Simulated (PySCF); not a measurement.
Run record: geometry optimisation, `N#[N]->[Os+2]1234(<-[C-]#[O+])(<-[C-]#[O+])<-[cH]5[cH]->1[cH]->2[cH-]->3[cH]->45` ([OsCp(CO)2(N2)]+).

Computed with PBE0-D3(BJ)/def2-SVP geometry optimisation, gas phase, def2 core potentials past Kr (PySCF 2.14.0). Start geometry: GFN2-xTB. The input is one job of a driver script: a line of settings, then coordinates in Å.

Input:
```
{"job": {"xc": "PBE0", "basis": "def2-SVP", "d3": "d3bj", "grid": 1, "maxiter": 30, "shake": 0.03, "kind": "geom"}, "charge": 1, "multiplicity": 1}
Os     0.072350    -0.054930    -0.710170
C      0.646810    -1.036760     1.189170
C     -0.819140    -0.979090     1.193360
C     -1.054710     0.393640     1.202630
C      0.022850     1.171210     1.212590
C      1.137440     0.332340     1.249190
H      1.288560    -1.915130     1.358310
H     -1.371350    -1.804220     1.321320
H     -2.164510     0.764880     1.433010
H      0.053940     2.247270     1.465690
H      2.148520     0.600380     1.456150
C      1.622840     0.021910    -1.776270
O      2.493540     0.055350    -2.397470
C     -0.842620     1.408330    -1.776070
O     -1.290080     2.212600    -2.366310
N     -0.747230    -1.278770    -1.728460
N     -1.225760    -2.139580    -2.266430
```

Output:
```
step   0  E = -619.20834988  max force = 0.181975
step   1  E = -619.27998864  max force = 0.039079
step   2  E = -619.28686096  max force = 0.009294
step   3  E = -619.28882555  max force = 0.010128
step   4  E = -619.28923493  max force = 0.005581
step   5  E = -619.28935467  max force = 0.001341
step   6  E = -619.28939275  max force = 0.001576
step   7  E = -619.28941816  max force = 0.001986
step   8  E = -619.28942811  max force = 0.001140
step   9  E = -619.28943108  max force = 0.000818
step  10  E = -619.28943580  max force = 0.001351
step  11  E = -619.28944351  max force = 0.001028
step  12  E = -619.28944835  max force = 0.000468
step  13  E = -619.28945161  max force = 0.000397
optimisation converged
```

Energies in Eh; «max force» is the largest Cartesian gradient component in Eh/bohr.

Give the first gradient maximum in eV/Å.

With 1 Eh/bohr = 51.422 eV/Å, 9.358 eV/Å.

How much energy does the optimisation release, in kcal/mol?

E(step 0) − E(last step) = 0.081102 Eh, which is 50.9 kcal/mol.

Main results: final energy -619.28945 Eh after 13 steps.

Give the final coordinates.

0.131 Å rms from the input after alignment:
```
atom  x, y, z in Å
Os1   -0.0176    0.0391   -0.6251
C2     0.7443   -1.0782    1.1899
C3    -0.6856   -1.0699    1.2563
C4    -1.1394    0.2708    1.3345
C5     0.0239    1.1240    1.3109
C6     1.1760    0.2878    1.2419
H7     1.3852   -1.9588    1.1714
H8    -1.3266   -1.9525    1.2303
H9    -2.1755    0.5960    1.4238
H10    0.0276    2.2106    1.3960
H11    2.2103    0.6337    1.2352
C12    1.5425    0.2335   -1.7307
O13    2.5076    0.3717   -2.3120
C14   -0.9032    1.4536   -1.5851
O15   -1.4268    2.3324   -2.0763
N16   -0.7716   -1.3511   -1.8808
N17   -1.1996   -2.1433   -2.5199
```

Hardware: Arm Neoverse V1, one thread, shared host. Cost: 8.4 min, 1.1 GiB resident at most.
Labels such as C1 count atoms from 1, the log's own numbers from 0.
